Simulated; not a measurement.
Reactions of ClHMgS, SMILES `[SH][Mg][Cl]`.

Calculated with an electronic-structure code (gas phase, PBE0-D4/def2-TZVP geometries, no zero-point term in ΔE). CBS: MP2 limit from def2 TZ/QZ plus the TZ coupled-cluster correction, frozen cores. This one scheme is used for every species, atoms too. Functionals use def2-TZVPP. B3LYP here is the variant with VWN-RPA as its local correlation; programs differ in this. No spin–orbit coupling; open shells (•) take unrestricted orbitals. Spin–orbit coupling would lower the free atoms: a little for Cl, S. Bonds to Mg, Ti are less sure, by a few kJ/mol each and by 10 to 20 or more in all where they break to atoms, as the def2 sets lack core-valence functions. Scalar relativity is left out up to krypton. Each species was taken in one conformer, which may not be the lowest.

| reaction | HF/CBS(def2) (eV) | B3LYP-D4 (eV) | B2PLYP (eV) | r2SCAN-D4 (eV) |
| --- | --- | --- | --- | --- |
| `[SH][Mg][Cl]` → Cl• + H• + Mg (atom) + S• | 8.05 | 10.51 | 10.47 | 11.00 |
| `[SH][Mg][Cl]` + `[OH][Ti]([F])([F])[SH]` → `[F][Mg][SH]` + `[OH][Ti]([F])([SH])[Cl]` | 0.58 | 0.37 | 0.35 | 0.43 |
| `[SH][Mg][Cl]` + H₂ → `[MgH][SH]` + HCl | 1.86 | 1.83 | 1.85 | 1.92 |
| `[SH][Mg][Cl]` + CH₃OH → `C[O][Mg][SH]` + HCl | 0.98 | 0.83 | 0.83 | 0.87 |
| `[SH][Mg][Cl]` + H₂O → `[OH][Mg][SH]` + HCl | 0.97 | 0.83 | 0.81 | 0.86 |
| `[SH][Mg][Cl]` + H₂ → `[MgH][Cl]` + H₂S | 0.99 | 1.08 | 1.10 | 1.17 |
| `[SH][Mg][Cl]` + `[SiH3]N[SiH3]` → `[SiH3][N]([SiH3])[Mg][Cl]` + H₂S | 0.52 | 0.41 | 0.42 | 0.41 |

Q: Give the CCSD(T)/CBS values in the same order. (Best estimate.)

A: Computed: 10.90, 0.32, 1.90, 0.82, 0.84, 1.16, 0.33 eV.

Largest T1 diagnostic: 0.025, for `[OH][Ti]([F])([SH])[Cl]`, so its coupled-cluster energy is less sure.

Wall-clock times of runs on species here (2 to 11 atoms): PBE0-D4/def2-TZVPP single point (15 runs), 0.05 to 7.5 s each; PBE0-D4/def2-TZVP vibrational analysis (13 runs), 0.15 s to 2.9 min each. They ran on 2 to 4 threads of AMD EPYC 7R13 or Arm Neoverse V2 (where recorded). Some hosts were shared, so the times are rough. The program was a development build.
